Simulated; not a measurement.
trans-MoCpCl(CO)2(PEt3) (C₁₃H₂₀ClMoO₂P). Total charge 0; singlet. Geometry PBE-D4/def2-SVP, basis def2-TZVP.

Cartesian coordinates in Å:
```
C -3.747 -0.756 -0.898
C -3.039 -1.698 -0.100
C -1.759 -1.906 -0.714
C -1.701 -1.103 -1.914
C -2.936 -0.382 -2.019
C -1.080 2.014 -0.833
C 1.625 1.525 0.683
C 1.157 2.215 1.963
C 1.143 -1.256 1.478
C 2.625 -1.389 1.832
C 1.608 -0.572 -1.298
C 1.579 0.385 -2.491
C -1.582 0.425 1.853
Cl -3.535 1.976 0.583
Mo -1.770 0.323 -0.108
O -0.703 3.001 -1.337
O -1.536 0.388 3.022
P 0.658 0.014 0.196
H -4.728 -0.331 -0.657
H -3.401 -2.165 0.824
H -1.002 -2.626 -0.378
H -0.894 -1.099 -2.656
H -3.220 0.316 -2.815
H 2.689 1.214 0.751
H 1.550 2.223 -0.175
H 1.191 1.541 2.842
H 1.804 3.088 2.184
H 0.117 2.581 1.860
H 0.734 -2.217 1.099
H 0.546 -1.017 2.381
H 3.255 -1.627 0.951
H 3.024 -0.464 2.294
H 2.771 -2.208 2.566
H 2.654 -0.763 -0.976
H 1.179 -1.560 -1.569
H 2.089 1.343 -2.265
H 2.093 -0.065 -3.364
H 0.541 0.633 -2.794
```

```csv
run,HOMO (eV),LUMO (eV)
A,-5.66,-1.39
B,-4.81,-2.16
C,-4.63,-2.28
D,-5.48,-1.60
```

In the def2 sets Mo takes a core potential; there is no spin–orbit coupling. B3LYP takes the VWN-RPA correlation. Single mean-field runs in def2-TZVP are fitted with def2-universal-jkfit. Another isomer (singlet) lies 0.18 eV lower at PBE0-D4/def2-TZVP; other spin states weren't run for this one.

The runs used B3LYP, PBE, PBE0, r2SCAN. Estimate which is which.

A PBE0 (25 % exact exchange); B r2SCAN (0 % exact exchange); C PBE (0 % exact exchange); D B3LYP (20 % exact exchange). Exact exchange lowers occupied and raises empty levels; among semilocal functionals meta-GGAs tend to open the gap a little, and such runs are hard to tell apart. The gap grows from 2.35 eV (PBE) to 4.27 eV (PBE0).

Timing: 4 timed runs behind this (inputs of 38 atoms) took 4.3 to 5.5 s of wall time each, on one NVIDIA H100 GPU, with 2 threads of AMD EPYC 7R13. For example: PBE0-D4/def2-TZVP single point, 4.3 s; PBE-D4/def2-TZVP single point, 5.5 s. Launch command: `dft run in.yaml --threads 2 --pin off --events-out ev --progress --plain --max-ram 22528MiB --backend cuda --devices 0, --max-vram 18GiB`. The times give a sense of scale, and aren't a controlled comparison. The hosts and some GPUs were shared, and the program was a development build.
